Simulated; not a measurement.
Reactions of C2H9B2N, SMILES `BN(C)BC`.

Isolated molecules relaxed with PBE0-D4/def2-TZVP; ΔE leaves out vibrations. CCSD(T)/CBS adds triple-zeta CCSD(T) − MP2 to the extrapolated MP2 energy (def2 sets, frozen cores). This one scheme is used for every species. Functionals use def2-TZVPP. B3LYP here is the variant with VWN-RPA as its local correlation; programs differ in this. For Br, Ge outer-core shells are correlated without core-valence functions, which leaves a few kJ/mol of doubt a bond. Scalar relativity is left out up to krypton. One conformer a species, not always the lowest.

| reaction | B3LYP-D4 (eV) | ωB97M-V (eV) | CCSD/CBS(def2) (eV) |
| --- | --- | --- | --- |
| `BN(C)BC` + `O[SiH2][SiH3]` → `CBO[SiH2][SiH3]` + `BNC` | -0.55 | -0.49 | -0.47 |
| `BN(C)BC` + `O=C(O)O[SiH2][SiH3]` → `CBOC(=O)O` + `BN(C)[SiH2][SiH3]` | 0.23 | 0.25 | 0.26 |
| `BN(C)BC` + `F[SiH2][GeH3]` → `C[BH][GeH3]` + `BN(C)[SiH2]F` | 0.63 | 0.61 | 0.58 |
| `BN(C)BC` + `CC#CBO` → `BC#CBO` + `CBN(C)C` | 0.89 | 0.96 | 0.98 |
| `BN(C)BC` + `C[SiH](N)Cl` → `BN[SiH](C)Cl` + `CBNC` | -0.37 | -0.35 | -0.33 |
| `BN(C)BC` + `CC(O)=S` → `CBCC(O)=S` + `BNC` | 1.12 | 1.12 | 1.15 |
| `BN(C)BC` + `CCCO` → `BOCCC` + `CBNC` | -0.57 | -0.53 | -0.51 |
| `BN(C)BC` + `CN[SiH2]N` → `BN[SiH2]NC` + `CBNC` | -0.45 | -0.43 | -0.39 |
| `BN(C)BC` + `C[SiH](O)Br` → `BO[SiH](C)Br` + `CBNC` | -0.42 | -0.36 | -0.36 |
| `BN(C)BC` + `OB(Cl)Cl` → `COB(Cl)Cl` + `BN(B)C` | 0.96 | 1.03 | 1.02 |

Q: Give the CCSD(T)/CBS values in the same order. (Best estimate.)

A: the program gave: -0.46, 0.25, 0.59, 0.96, -0.33, 1.15, -0.51, -0.40, -0.35, 1.03 eV.

Largest T1 diagnostic: 0.017, for `CC(O)=S`.

Wall times of runs on species here (5 to 15 atoms): PBE0-D4/def2-TZVPP single point (27 runs), 0.85 to 5.5 s each on 2 to 4 threads, plus one NVIDIA H100 GPU for one of the runs; PBE0-D4/def2-TZVP vibrational analysis (18 runs), 28 s to 4.5 min each on 2 to 4 threads, plus one NVIDIA H100 GPU for 2 of the runs. They ran on various AMD EPYC, Arm Neoverse and Intel Xeon processors (where recorded). Some hosts and some GPUs were shared, so the times are rough. The program was a development build.
